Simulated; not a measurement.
Reaction 2 R1 + R2 → P1, each structure at its B3LYP-D3(BJ)/def2-TZVP stationary point, reached from a drawn start (curvature not checked).
R1: H2O (SMILES O), charge 0, multiplicity 1.
R2: SiF4 (SMILES F[Si](F)(F)F), charge 0, multiplicity 1.
P1, F4H4O2Si (SMILES F[Si](F)(F)F.O.O) (charge 0, multiplicity 1):
```xyz
11

F     -0.635    -2.123     0.162
Si    -1.549    -0.873    -0.092
F     -1.166     0.317     0.857
F     -3.026    -1.292     0.247
F     -1.519    -0.434    -1.598
O      1.205    -0.141    -0.766
H      1.822    -0.871    -0.643
H      1.306     0.149    -1.680
O      1.505     1.976     1.249
H      1.409     1.287     0.575
H      0.649     2.004     1.688
```

P less R. No zero-point or thermal terms. One arrangement of each flexible species, with no search for the lowest. No counterpoise correction.

Correlated levels freeze the cores.

Programs: an electronic-structure code with Gaussian orbitals. No computed number here is a measurement.

Total energies in hartree:

```csv
structure,PBE/def2-TZVPPD,PBE0/def2-TZVPPD,CCSD(T)/aug-cc-pV(D+d)Z
R1,-76.383563,-76.383289,-76.273845
R2,-688.811973,-688.838922,-687.952717
P1,-841.590225,-841.616989,-840.516758
```

Task: Work out the reaction energy at each level in meV (1 hartree = 27211.38625 meV), and say how far PBE/def2-TZVPPD lies from CCSD(T)/aug-cc-pV(D+d)Z.

Result: 
- PBE/def2-TZVPPD: (-841.590225) − (-688.811973) − 2 × (-76.383563) = -0.011126 hartree = -302.8 meV
- PBE0/def2-TZVPPD: (-841.616989) − (-688.838922) − 2 × (-76.383289) = -0.011489 hartree = -312.6 meV
- CCSD(T)/aug-cc-pV(D+d)Z: (-840.516758) − (-687.952717) − 2 × (-76.273845) = -0.016351 hartree = -444.9 meV
PBE/def2-TZVPPD less CCSD(T)/aug-cc-pV(D+d)Z: 142.1 meV. CCSD(T)/aug-cc-pV(D+d)Z is the level counted from, the highest shown, and no exact or measured value.
